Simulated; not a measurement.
Reactions of AlBH₆OSi, SMILES `OB[SiH2][AlH2]`.

Gas-phase electronic energies from the program, PBE0-D4/def2-TZVP geometries. CCSD(T)/CBS is the MP2 limit (def2-TZVPP, def2-QZVPP) plus CCSD(T) − MP2 in def2-TZVPP, frozen cores. This one scheme is used for every species. DFT in def2-TZVPP. def2 core potentials past Kr. For I outer-core shells are correlated without core-valence functions, which leaves a few kJ/mol of doubt a bond. Each species was taken in one conformer, which may not be the lowest. Close contacts that the SMILES don't draw, and that count in the energies: H···Al 1.95 Å in `CB[NH][AlH2]`; Al···I 2.94 Å in `C=C(I)[CH2][AlH2]`; H···Al 2.01 Å in `[AlH2][SiH2][SiH2][SiH3]`.

| reaction | CCSD(T)/CBS(def2) (kcal/mol) |
| --- | --- |
| `OB[SiH2][AlH2]` + H₂S → `OBS` + `[AlH2][SiH3]` | -21.0 |
| `OB[SiH2][AlH2]` + `CBN` → `CB[NH][AlH2]` + `OB[SiH3]` | -16.0 |
| `OB[SiH2][AlH2]` + `BNC` → `C[NH][AlH2]` + `B[SiH2]BO` | ? |
| `OB[SiH2][AlH2]` + `BCBO` → `OB[CH2][AlH2]` + `B[SiH2]BO` | 5.2 |
| `OB[SiH2][AlH2]` + `[SiH3]CBS` → `[AlH2][SiH2]BC[SiH3]` + `OBS` | ? |
| `OB[SiH2][AlH2]` + HCl → `[AlH2][SiH2]Cl` + `BO` | -24.5 |
| `OB[SiH2][AlH2]` + `C=C(C)I` → `OB[SiH3]` + `C=C(I)[CH2][AlH2]` | -0.6 |
| `OB[SiH2][AlH2]` + `O=CN[SiH3]` → `O=C[N]([AlH2])[SiH3]` + `OB[SiH3]` | ? |
| `OB[SiH2][AlH2]` + trisilane → `[AlH2][SiH2][SiH2][SiH3]` + `OB[SiH3]` | -2.8 |
| `OB[SiH2][AlH2]` + `BC#CN` → `BC#CBO` + `N[SiH2][AlH2]` | -32.3 |

Problem. Fill in the missing values. (An estimate is asked.)

Solution. Computed: `OB[SiH2][AlH2]` + `BNC` → `C[NH][AlH2]` + `B[SiH2]BO`: +20.6 kcal/mol; `OB[SiH2][AlH2]` + `[SiH3]CBS` → `[AlH2][SiH2]BC[SiH3]` + `OBS`: +2.1 kcal/mol; `OB[SiH2][AlH2]` + `O=CN[SiH3]` → `O=C[N]([AlH2])[SiH3]` + `OB[SiH3]`: -19.8 kcal/mol.

Largest T1 diagnostic: 0.016, for `BC#CBO`.

Wall-clock times of runs on species here (2 to 15 atoms): PBE0-D4/def2-TZVPP single point (26 runs), 0.2 to 5.5 s each; MP2/def2-QZVPP single point (22 runs), 4.2 to 36 s each; PBE0-D4/def2-TZVP relaxation (26 runs), 0.6 to 91 s each; PBE0-D4/def2-TZVP vibrational analysis (23 runs), 1.5 s to 4 min each. They ran on 2 to 4 threads of various AMD EPYC, Arm Neoverse and Intel Xeon processors (where recorded). Some hosts were shared, and the program was a development build.
